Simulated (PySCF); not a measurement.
Isomers of C6H9NO2Si, mass 155.040 u with the commonest isotopes. Method: PBE0/pcSseg-1 in PySCF (dipole) on a GFN2-xTB geometry, gas phase. One conformer each, none proved a minimum here; rigid rotors.

Task: Order these by radius of gyration √(Σ m r²/M), largest first.
A. `[CH3:1][O:2][CH2:3]/[CH:4]=[CH:5]/[Si@@H:6]([C:7]#[N:8])[CH:9]=[O:10]` with C1–O2–C3–C4 68°, O2–C3–C4–C5 -140°, C4–C5–Si6–C7 -1°, C5–Si6–C9–O10 105°
B. `[H]/[N:6]=[CH:5]\[C:4](=[CH:3]\[C:2]#[CH:1])[O:7][SiH2:8][O:9][CH3:10]` with C3–C4–C5–N6 180°, C3–C4–O7–Si8 5°, C4–O7–Si8–O9 177°, O7–Si8–O9–C10 180°
C. `[O:1]=[C:2]([CH2:3][O:4][SiH3:5])[n:6]1[cH:7][cH:8][cH:9][cH:10]1` with O1–C2–C3–O4 129°, C2–C3–O4–Si5 -158°, O1–C2–N6–C7 -4°
D. `[CH2:1]=[N:2][C:3]1=[CH:4][CH2:5][O:6][C:7](=[O:8])[SiH2:9][CH2:10]1` with C1–N2–C3–C4 52°, C3–C4–C5–O6 -88°, C4–C5–O6–C7 70°, C5–O6–C7–O8 -179°, O6–C7–Si9–C10 -22°
E. `[CH3:1]/[CH:2]=[C:3](\[C:4]#[N:5])[O:6][SiH2:7][C:8]([CH3:9])=[O:10]` with C2–C3–O6–Si7 -7°, C3–O6–Si7–C8 -179°, O6–Si7–C8–C9 -5°
F. `[N:1]#[C:2][CH2:3][C@H:4]1[CH2:5][SiH2:6][CH2:7][C:8](=[O:9])[O:10]1` with C2–C3–C4–C5 64°, C3–C4–C5–Si6 176°, C4–C5–Si6–C7 -8°, C5–Si6–C7–C8 -44°, Si6–C7–C8–O9 -123°

Result: A (2.842 Å), E (2.669 Å), B (2.495 Å), C (2.462 Å), F (2.410 Å), D (2.289 Å).

Task: Order these by rotational constant C, largest first.
A. `[O:1]=[C:2]([CH2:3][O:4][SiH3:5])[n:6]1[cH:7][cH:8][cH:9][cH:10]1` with O1–C2–C3–O4 129°, C2–C3–O4–Si5 -158°, O1–C2–N6–C7 -4°
B. `[CH2:1]=[N:2][C:3]1=[CH:4][CH2:5][O:6][C:7](=[O:8])[SiH2:9][CH2:10]1` with C1–N2–C3–C4 52°, C3–C4–C5–O6 -88°, C4–C5–O6–C7 70°, C5–O6–C7–O8 -179°, O6–C7–Si9–C10 -22°
C. `[N:1]#[C:2][CH2:3][C@H:4]1[CH2:5][SiH2:6][CH2:7][C:8](=[O:9])[O:10]1` with C2–C3–C4–C5 64°, C3–C4–C5–Si6 176°, C4–C5–Si6–C7 -8°, C5–Si6–C7–C8 -44°, Si6–C7–C8–O9 -123°
D. `[CH3:1]/[CH:2]=[C:3](\[C:4]#[N:5])[O:6][SiH2:7][C:8]([CH3:9])=[O:10]` with C2–C3–O6–Si7 -7°, C3–O6–Si7–C8 -179°, O6–Si7–C8–C9 -5°
E. `[CH3:1][O:2][CH2:3]/[CH:4]=[CH:5]/[Si@@H:6]([C:7]#[N:8])[CH:9]=[O:10]` with C1–O2–C3–C4 68°, O2–C3–C4–C5 -140°, C4–C5–Si6–C7 -1°, C5–Si6–C9–O10 105°
F. `[H]/[N:6]=[CH:5]\[C:4](=[CH:3]\[C:2]#[CH:1])[O:7][SiH2:8][O:9][CH3:10]` with C3–C4–C5–N6 180°, C3–C4–O7–Si8 5°, C4–O7–Si8–O9 177°, O7–Si8–O9–C10 180°

Result: B (677.5 MHz), C (581.7 MHz), A (550.7 MHz), F (526.2 MHz), D (460.8 MHz), E (420.7 MHz).

Task: Order these by rotational constant A, largest first.
A. `[N:1]#[C:2][CH2:3][C@H:4]1[CH2:5][SiH2:6][CH2:7][C:8](=[O:9])[O:10]1` with C2–C3–C4–C5 64°, C3–C4–C5–Si6 176°, C4–C5–Si6–C7 -8°, C5–Si6–C7–C8 -44°, Si6–C7–C8–O9 -123°
B. `[H]/[N:6]=[CH:5]\[C:4](=[CH:3]\[C:2]#[CH:1])[O:7][SiH2:8][O:9][CH3:10]` with C3–C4–C5–N6 180°, C3–C4–O7–Si8 5°, C4–O7–Si8–O9 177°, O7–Si8–O9–C10 180°
C. `[CH3:1]/[CH:2]=[C:3](\[C:4]#[N:5])[O:6][SiH2:7][C:8]([CH3:9])=[O:10]` with C2–C3–O6–Si7 -7°, C3–O6–Si7–C8 -179°, O6–Si7–C8–C9 -5°
D. `[O:1]=[C:2]([CH2:3][O:4][SiH3:5])[n:6]1[cH:7][cH:8][cH:9][cH:10]1` with O1–C2–C3–O4 129°, C2–C3–O4–Si5 -158°, O1–C2–N6–C7 -4°
E. `[CH3:1][O:2][CH2:3]/[CH:4]=[CH:5]/[Si@@H:6]([C:7]#[N:8])[CH:9]=[O:10]` with C1–O2–C3–C4 68°, O2–C3–C4–C5 -140°, C4–C5–Si6–C7 -1°, C5–Si6–C9–O10 105°

Result: C (2259 MHz), D (2146 MHz), A (1986 MHz), E (1790 MHz), B (1315 MHz).

```csv
SMILES,point group,Ia (u·Å²),Ib (u·Å²),Ic (u·Å²),κ,μa (D),μb (D),μc (D)
O=C(CO[SiH3])n1cccc1,C1,235.44,726.87,917.77,-0.82,1.75,1.70,1.12
C/C=C(\C#N)O[SiH2]C(C)=O,C1,223.68,887.99,1096.80,-0.88,1.42,2.77,0.46
N#CC[C@H]1C[SiH2]CC(=O)O1,C1,254.41,678.32,868.79,-0.77,0.73,1.90,0.41
C=NC1=CCOC(=O)[SiH2]C1,C1,251.37,626.65,745.96,-0.81,4.80,0.01,3.01
[H]/N=C\C(=C\C#C)O[SiH2]OC,–,384.25,585.38,960.41,-0.15,1.82,3.37,0.10
COC/C=C/[Si@@H](C#N)C=O,C1,282.41,1020.72,1201.25,-0.89,1.95,2.39,1.17
```

Cost: 6 timed runs behind this (PBE0/pcSseg-1 NMR shielding; inputs of 19 atoms) took 36 s to 2.3 min of wall time each (median 61 s), on one thread of various Arm Neoverse and Intel Xeon processors. The hosts were shared with other jobs.
